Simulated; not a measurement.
`O=C[SeH]` + `N#CC(O)(F)[SiH3]` → `OC(F)([SiH3])[SeH]` + `N#CC=O`  (formal exchange of groups at the Se–C bond)

Program: an electronic-structure code. Geometries: PBE0-D4/def2-TZVP. ΔE: electronic, gas phase. CBS: MP2 limit from def2 TZ/QZ plus the TZ coupled-cluster correction, frozen cores. DFT in def2-TZVPP. HSE06 is defined as in plane-wave codes. For Se outer-core shells are correlated without core-valence functions, which leaves a few kJ/mol of doubt a bond. Scalar relativity is left out up to krypton. One conformer a species, not always the lowest.

```tsv
level	ΔE (kJ/mol)	difference from CCSD(T)/CBS
HSE06-D4	47.5	9.6
PBE-QIDH	45.1	7.2
BLYP	52.8	14.9
PBE0	49.1	11.2
HSE06	49.2	11.3
CAM-B3LYP	47.7	9.8
HF/def2-SVP	46.7	8.8
MP2/def2-SVP	41.0	3.1
SCS-MP2/def2-TZVPP	39.0	1.1
CCSD/def2-TZVPP	40.3	2.4
CCSD(T)/CBS	37.9	0
```

Largest T1 diagnostic among the species: 0.016.

Leaving LDA and LC-ωPBE aside and taking each functional with its dispersion term where it has one, the values, not all of them listed here, spread over 9.3 kJ/mol, from ωB97M-V to r2SCAN-D4. From BLYP to BHLYP (50 % exact exchange), in def2-TZVPP and without D4, ΔE moves by −4.6 kJ/mol.

CCSD(T)/CBS has its own doubt, a few kJ/mol and more with outer-core shells, so smaller differences from it don't rank the levels.

Wall-clock times of runs on species here (5 to 10 atoms): LC-wPBE/def2-TZVPP single point (4 runs), 1 to 3.2 s each; PBE0-D4/def2-TZVP vibrational analysis (4 runs), 27 s to 3.1 min each. They ran on 2 to 4 threads of various AMD EPYC, Arm Neoverse and Intel Xeon processors. The hosts were shared, so the times are rough. The program was a development build.
